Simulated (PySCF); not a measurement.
Compound: C₄H₅ClSi.
Atom-mapped SMILES: `[Cl:1][C:2]1=[CH:3][CH:4]=[CH:5][SiH2:6]1`

Probes without a nucleus sit at each ring's centroid and 1 Å off its mean plane on both sides; NICS is minus the shielding there, NICSzz its component along the normal. Level: GIAO PBE0/pcSseg-1 (PySCF, non-relativistic, gas phase) on the GFN2-xTB geometry, one conformer.

Ring bond lengths (Å), with Mayer bond orders in brackets: C2–C3 1.339 (1.76), C3–C4 1.453 (1.09), C4–C5 1.341 (1.83), C5–Si6 1.883 (0.91), Si6–C2 1.906 (0.78).

Task: Give the NICS values of each ring in ppm.

Result: 
| ring | type | NICS(0) | NICS(1), two faces | NICS(1)zz, two faces | rms pucker (Å) | centre to ring atoms, mean (Å) |
| --- | --- | --- | --- | --- | --- | --- |
| C2–C3–C4–C5–Si6 | 5-membered ring with Si; formal bonds 2 double, 3 single | 1.3 | -1.1 / -1.1 | 3.3 / 3.3 | 0.00 | 1.34 |

Task: What can be read from them?

Result: 
- C2–C3–C4–C5–Si6: mean NICS(1)zz 3.3 ppm, deshielded. Si6 has four or more neighbours, so the value isn't read as a sign of a π ring current.

Task: What are the shieldings of the ring atoms and their hydrogens in the same run (means over atoms taken as equivalent)?

Result: 
| atoms | environment | σ isotropic (ppm) |
| --- | --- | --- |
| C2 | vinylic C–Cl carbon | 32.9 |
| C3 | alkene CH carbon | 36.1 |
| C4 | alkene CH carbon | 30.4 |
| C5 | alkene CH carbon | 57.4 |
| Si6 | SiH2 silicon | 396.4 |
| H on C3 | vinylic hydrogen | 24.75 |
| H on C4 | vinylic hydrogen | 24.52 |
| H on C5 | vinylic hydrogen | 25.78 |
| H on Si6 (×2) | Si–H hydrogen | 27.16 |

The PBE0/pcSseg-1 NMR shielding run behind this (11 atoms in its input) took 43 s of wall time on one thread of Intel Xeon at 2.5 GHz, with a peak memory of 0.69 GiB. The host was shared with other jobs, which can slow a run.
